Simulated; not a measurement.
Input:

Input:
```yaml
crystal:
  periodic: [false, false, false]
  atoms:
    - {symbol: Cs, position_ang: [-0.01553422, 0.00566478, -1.44660469]}
    - {symbol: Cl, position_ang: [0.00766273, 0.02641551, 1.43427301]}
basis:
  gaussian:
    orbitals: def2-TZVP
hamiltonian:
  xc: b3lyp
  dispersion: d3bj
relax: {f_tol: 0.002, max_steps: 150}
```

Q: What final total energy does it print?

A: -480.47495 Eh (B3LYP-D3(BJ)/def2-TZVP). The basis has 66 functions.
